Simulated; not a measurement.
Reactions of CH4AlBrOS (`O[CH2][Al]([SH])[Br]`).

Gas-phase electronic energies from the program, PBE0-D4/def2-TZVP geometries. CCSD(T)/CBS is the MP2 limit (def2-TZVPP, def2-QZVPP) plus CCSD(T) − MP2 in def2-TZVPP, frozen cores. This one scheme is used for every species. DFT in def2-TZVPP. B3LYP here is the variant with VWN-RPA as its local correlation; programs differ in this. For Br, Ge outer-core shells are correlated without core-valence functions, which leaves a few kJ/mol of doubt a bond. Scalar relativity is left out up to krypton. One conformer a species, not always the lowest.

```json
{"reaction": "`O[CH2][Al]([SH])[Br]` + HBr → `[SH][Al]([Br])[Br]` + CH₃OH", "B2PLYP (kJ/mol)": "-178", "B3LYP-D4 (kJ/mol)": "-174", "CCSD(T)/CBS(def2) (kJ/mol)": "-180"}
{"reaction": "`O[CH2][Al]([SH])[Br]` + `[SiH3][GeH3]` → `O[CH2][GeH2][SiH3]` + `[SH][AlH][Br]`", "B2PLYP (kJ/mol)": "9", "B3LYP-D4 (kJ/mol)": "12", "CCSD(T)/CBS(def2) (kJ/mol)": "8"}
{"reaction": "`O[CH2][Al]([SH])[Br]` + `CCCS` → `[SH][Al]([SH])[Br]` + `CCCCO`", "B2PLYP (kJ/mol)": "-149", "B3LYP-D4 (kJ/mol)": "-144", "CCSD(T)/CBS(def2) (kJ/mol)": "-151"}
{"reaction": "`O[CH2][Al]([SH])[Br]` + `C=CC` → `[SH][AlH][Br]` + `C=CCCO`", "B2PLYP (kJ/mol)": "13", "B3LYP-D4 (kJ/mol)": "14", "CCSD(T)/CBS(def2) (kJ/mol)": "9"}
{"reaction": "`O[CH2][Al]([SH])[Br]` + `C=C` → `C=CCO` + `[SH][AlH][Br]`", "B2PLYP (kJ/mol)": "-1", "B3LYP-D4 (kJ/mol)": "1", "CCSD(T)/CBS(def2) (kJ/mol)": "0"}
{"reaction": "`O[CH2][Al]([SH])[Br]` + `CN(C)B[SiH3]` → `C[N](C)[Al]([SH])[Br]` + `OCB[SiH3]`", "B2PLYP (kJ/mol)": "51", "B3LYP-D4 (kJ/mol)": "51", "CCSD(T)/CBS(def2) (kJ/mol)": "51"}
{"reaction": "`O[CH2][Al]([SH])[Br]` + `C=CCCl` → `[SH][Al]([Cl])[Br]` + `C=CCCO`", "B2PLYP (kJ/mol)": "-208", "B3LYP-D4 (kJ/mol)": "-203", "CCSD(T)/CBS(def2) (kJ/mol)": "-213"}
```

Largest T1 diagnostic: 0.013, for `CN(C)B[SiH3]`.

Wall times of runs on species here (2 to 15 atoms): PBE0-D4/def2-TZVPP single point (19 runs), 0.5 to 8.6 s each on 2 to 4 threads, plus one NVIDIA H100 GPU for one of the runs; CCSD(T)/def2-TZVPP single point (19 runs), 0.89 s to 16 min each on 2 to 4 threads, plus one NVIDIA H100 GPU for one of the runs. They ran on various AMD EPYC, Arm Neoverse and Intel Xeon processors (where recorded). Some hosts and some GPUs were shared with other jobs. The program was a development build.
